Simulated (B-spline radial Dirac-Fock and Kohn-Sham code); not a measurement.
Model: Dirac-Fock ΔSCF + Breit + QED. Program: a radial atomic solver. Free neutral atoms.

Question: Order these X-ray lines by photon energy, lowest first.
A. Au Lγ3
B. Rn Lβ3
C. Zn Kβ3
D. Fr Lα1
E. Ra Lα1
F. Re Lβ1

Answer: C (9566.5 eV), F (10008.8 eV), D (12028.6 eV), E (12336.8 eV), A (13810.1 eV), B (14518.2 eV).

Values without a named source are computed, but for edge energies of neutral atoms, which are taken from tables.
